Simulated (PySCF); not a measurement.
The aim was a calculation of I$_{4}$Si (SMILES I[Si](I)(I)I), singlet, at a GFN2-xTB geometry (core potentials on I) with PySCF with DF-M06L/def2-SV(P).

The PySCF input:
```python
from pyscf import gto, scf, dft

mol = gto.Mole()
mol.atom = '''
    I     2.210322   -1.014664    0.441316
    Si   -0.000000    0.000000   -0.000000
    I    -1.447687   -1.644300   -1.144686
    I    -1.042494    0.666866    2.139701
    I     0.279859    1.992099   -1.436332
'''
mol.basis = 'def2-sv(p)'
mol.ecp = {'I': 'def2-sv(p)'}
mol.charge = 0
mol.spin = 0
mol.verbose = 4
mol.unit = 'Bohr'
mol.build()

mf = dft.RKS(mol)
mf.xc = 'm06l'
mf = mf.density_fit(auxbasis='def2-universal-jkfit')
mf.kernel()
```

The log (banner, timings and long lists left out):

```
PySCF version 2.14.0

[INPUT] verbose = 4
[INPUT] num. atoms = 5
[INPUT] num. electrons = 114
[INPUT] charge = 0
[INPUT] spin (= nelec alpha-beta = 2S) = 0
[INPUT] symmetry False subgroup None
[INPUT] Mole.unit = Bohr
[INPUT] Symbol           X                Y                Z      unit          X                Y                Z       unit  Magmom
[INPUT]  1 I      1.169652031195  -0.536937065541   0.233534370014 AA    2.210322000000  -1.014664000000   0.441316000000 Bohr   0.0
[INPUT]  2 Si     0.000000000000   0.000000000000   0.000000000000 AA    0.000000000000   0.000000000000   0.000000000000 Bohr   0.0
[INPUT]  3 I     -0.766082968945  -0.870126087916  -0.605741744859 AA   -1.447687000000  -1.644300000000  -1.144686000000 Bohr   0.0
[INPUT]  4 I     -0.551664067321   0.352890289937   1.132281007383 AA   -1.042494000000   0.666866000000   2.139701000000 Bohr   0.0
[INPUT]  5 I      0.148095005071   1.054173392697  -0.760074161715 AA    0.279859000000   1.992099000000  -1.436332000000 Bohr   0.0

nuclear repulsion = 1495.42325028295
number of shells = 48
number of NR pGTOs = 280
number of NR cGTOs = 122
basis = def2-sv(p)
ecp = {'I': 'def2-sv(p)'}

******** <class 'pyscf.df.df_jk.DFRKS'> ********
method = DFRKS
initial guess = minao
damping factor = 0
level_shift factor = 0
DIIS = <class 'pyscf.scf.diis.CDIIS'>
diis_start_cycle = 1
diis_space = 8
diis_damp = 0
SCF conv_tol = 1e-09
SCF conv_tol_grad = None
SCF max_cycles = 50
direct_scf = False
XC library pyscf.dft.libxc version 7.1.2
    S. Lehtola, C. Steigemann, M. J. T. Oliveira, and M. A. L. Marques,  SoftwareX 7, 1–5 (2018)
XC functionals = m06l
    Y. Zhao and D. G. Truhlar,  J. Chem. Phys. 125, 194101 (2006)
    Y. Zhao and D. G. Truhlar,  J. Chem. Phys. 125, 194101 (2006)
    Y. Zhao and D. G. Truhlar,  Theor. Chem. Acc. 120, 215 (2008)
radial grids:
    Treutler-Ahlrichs [JCP 102, 346 (1995); DOI:10.1063/1.469408] (M4) radial grids

becke partition: Becke, JCP 88, 2547 (1988); DOI:10.1063/1.454033
pruning grids: <function nwchem_prune>
grids dens level: 3
symmetrized grids: False
atomic radii adjust function: <function treutler_atomic_radii_adjust>
small_rho_cutoff = 0
Set gradient conv threshold to 3.16228e-05
Initial guess from minao.
tot grids = 107016
init E= -1358.03179039529
  HOMO = -2.3432352891192  LUMO = -2.23768273742558  gap/eV = 2.87223
cycle= 1 E= -1462.23872862705  delta_E= -104  |g|= 6.74  |ddm|= 57.7

WARN: HOMO 0.259547608890937 == LUMO 0.259677553201261

cycle= 2 E= -1438.31688550894  delta_E= 23.9  |g|= 11.2  |ddm|= 1.17e+03
  HOMO = -0.260394812405374  LUMO = -0.16149318904361  gap/eV = 2.69125
cycle= 3 E= -1472.1378984971  delta_E= -33.8  |g|= 0.585  |ddm|= 1.17e+03
  HOMO = -0.0895479076517452  LUMO = -0.00893312907096784  gap/eV = 2.19364
cycle= 4 E= -1472.06951031931  delta_E= 0.0684  |g|= 0.798  |ddm|= 10.3
  HOMO = -0.128694166163863  LUMO = -0.034548844825418  gap/eV = 2.56182
cycle= 5 E= -1472.22765202587  delta_E= -0.158  |g|= 0.328  |ddm|= 8.57
  HOMO = -0.151156868956025  LUMO = -0.0508115782832048  gap/eV = 2.73053
cycle= 6 E= -1472.25684502224  delta_E= -0.0292  |g|= 0.0519  |ddm|= 2.29
  HOMO = -0.157050778915097  LUMO = -0.0557245900255963  gap/eV = 2.75723
cycle= 7 E= -1472.25741813583  delta_E= -0.000573  |g|= 0.0194  |ddm|= 0.38
  HOMO = -0.157676759452759  LUMO = -0.0560016622032198  gap/eV = 2.76672
cycle= 8 E= -1472.25753357038  delta_E= -0.000115  |g|= 0.00439  |ddm|= 0.269
  HOMO = -0.157950601312208  LUMO = -0.0563284061409377  gap/eV = 2.76528
cycle= 9 E= -1472.25753563029  delta_E= -2.06e-06  |g|= 0.00317  |ddm|= 0.0466
  HOMO = -0.158063638912831  LUMO = -0.0563571722639795  gap/eV = 2.76757
cycle= 10 E= -1472.25753850697  delta_E= -2.88e-06  |g|= 0.000638  |ddm|= 0.0264
  HOMO = -0.158066416212124  LUMO = -0.0563462824317352  gap/eV = 2.76795
cycle= 11 E= -1472.25753860827  delta_E= -1.01e-07  |g|= 6.29e-05  |ddm|= 0.0054
  HOMO = -0.158060032677213  LUMO = -0.0563402618571642  gap/eV = 2.76794
cycle= 12 E= -1472.25753860941  delta_E= -1.14e-09  |g|= 9.86e-06  |ddm|= 0.000777
  HOMO = -0.158059466207173  LUMO = -0.0563395141735778  gap/eV = 2.76794
cycle= 13 E= -1472.25753860944  delta_E= -2.91e-11  |g|= 1.12e-06  |ddm|= 9.23e-05
  HOMO = -0.15805949614815  LUMO = -0.0563395891680268  gap/eV = 2.76794
Extra cycle  E= -1472.25753860943  delta_E= 6.37e-12  |g|= 1.62e-06  |ddm|= 2.89e-05
converged SCF energy = -1472.25753860943
```

### Question
Why isn't this the intended calculation, and what should change?

### Answer
unit='Bohr' was typed over coordinates in ångström. The run ends without an error, but with the wrong result: -1472.25754 Eh against -1481.02715 Eh for the correct input (8.77 Eh). Signs: nuclear repulsion 1495.42 Eh in place of 791.34 Eh. Mend: drop the unit.
```diff
 mol.spin = 0
-mol.unit = 'Bohr'
 mol.build()
```
